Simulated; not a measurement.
`CBC` + `O[SiH2][SiH3]` → `CBO[SiH2][SiH3]` + CH₄  (ligand exchange at a B–C bond)

Calculated with an electronic-structure code (gas phase, PBE0-D4/def2-TZVP geometries, no zero-point term in ΔE). CBS: MP2 limit from def2 TZ/QZ plus the TZ coupled-cluster correction, frozen cores. This one scheme is used for every species. DFT in def2-TZVPP. B3LYP here is the variant with VWN-RPA as its local correlation; programs differ in this. HSE06 is defined as in plane-wave codes. Each species was taken in one conformer, which may not be the lowest.

| level | ΔE (kJ/mol) | difference from CCSD(T)/CBS |
| --- | --- | --- |
| LDA (SPW92) | -137.6 | 3.9 |
| revPBE-D4 | -136.8 | 4.7 |
| BLYP-D4 | -146.8 | -5.3 |
| r2SCAN-D4 | -140.9 | 0.6 |
| B97M-V | -141.8 | -0.3 |
| PBE0-D4 | -137.4 | 4.1 |
| B3LYP-D4 | -146.9 | -5.4 |
| r2SCANh-D4 | -141.0 | 0.5 |
| r2SCAN0-D4 | -141.1 | 0.4 |
| HSE06-D4 | -137.3 | 4.2 |
| BHLYP-D4 | -149.6 | -8.1 |
| CAM-B3LYP-D4 | -147.2 | -5.7 |
| ωB97X-V | -140.4 | 1.1 |
| ωB97M-V | -141.0 | 0.5 |
| B2PLYP | -142.5 | -1.0 |
| PBE-QIDH | -138.6 | 2.9 |
| revPBE | -128.2 | 13.3 |
| BLYP | -137.9 | 3.6 |
| r2SCAN | -139.2 | 2.3 |
| PBE0 | -132.9 | 8.6 |
| r2SCANh | -139.1 | 2.4 |
| r2SCAN0 | -139.1 | 2.4 |
| HSE06 | -132.9 | 8.6 |
| BHLYP | -142.7 | -1.2 |
| CAM-B3LYP | -142.2 | -0.7 |
| LC-ωPBE | -134.4 | 7.1 |
| RPA@PBE/def2-TZVPP | -143.9 | -2.4 |
| HF/def2-SVP | -156.6 | -15.1 |
| MP2/def2-SVP | -162.4 | -20.9 |
| CCSD/def2-SVP | -160.7 | -19.2 |
| CCSD(T)/def2-SVP | -162.7 | -21.2 |
| HF/def2-TZVPP | -145.0 | -3.5 |
| MP2/def2-TZVPP | -143.9 | -2.4 |
| SCS-MP2/def2-TZVPP | -144.4 | -2.9 |
| CCSD/def2-TZVPP | -142.4 | -0.9 |
| HF/def2-QZVPP | -145.4 | -3.9 |
| MP2/def2-QZVPP | -142.8 | -1.3 |
| SCS-MP2/def2-QZVPP | -143.3 | -1.8 |
| MP2/CBS(def2) | -141.7 | -0.2 |
| CCSD/CBS(def2) | -140.3 | 1.2 |
| CCSD(T)/CBS | -141.5 | 0 |

Largest T1 diagnostic among the species: 0.013.

Leaving LDA and LC-ωPBE aside and taking each functional with its dispersion term where it has one, the values, not all of them listed here, spread over 13.0 kJ/mol, from BHLYP-D4 to PBE-D4. LDA lies −5.9 kJ/mol from PBE without D4. At CCSD(T), def2-SVP lies −21.2 kJ/mol from the extrapolated value and def2-TZVPP −2.1 kJ/mol. The D4 term adds −7.5 kJ/mol with B3LYP and −4.5 kJ/mol with PBE0; it sums over pairs of atoms, weighted by their polarisabilities, and B3LYP, whose exchange is more repulsive, gets the larger term.

CCSD(T)/CBS has its own doubt, a few kJ/mol and more with outer-core shells, so smaller differences from it don't rank the levels.

Wall times of runs on species here (5 to 14 atoms): BLYP-D4/def2-TZVPP single point (4 runs), 0.25 to 3.2 s each on 2 to 4 threads; PBE0-D4/def2-TZVPP single point (4 runs), 0.25 to 5.5 s each on 2 to 4 threads; r2SCAN-D4/def2-TZVPP single point (4 runs), 0.6 to 7 s each on 2 to 4 threads; CCSD(T)/def2-QZVPP single point, 4.8 s on 2 threads; wB97M-V/def2-TZVPP single point (4 runs), 0.9 to 20 s each on 2 to 4 threads; PBE0-D4/def2-TZVP vibrational analysis (4 runs), 1.7 s to 4.1 min each on 2 to 4 threads. They ran on AMD EPYC 7R13 or Arm Neoverse V1 (where recorded). Some hosts were shared, and the program was a development build.
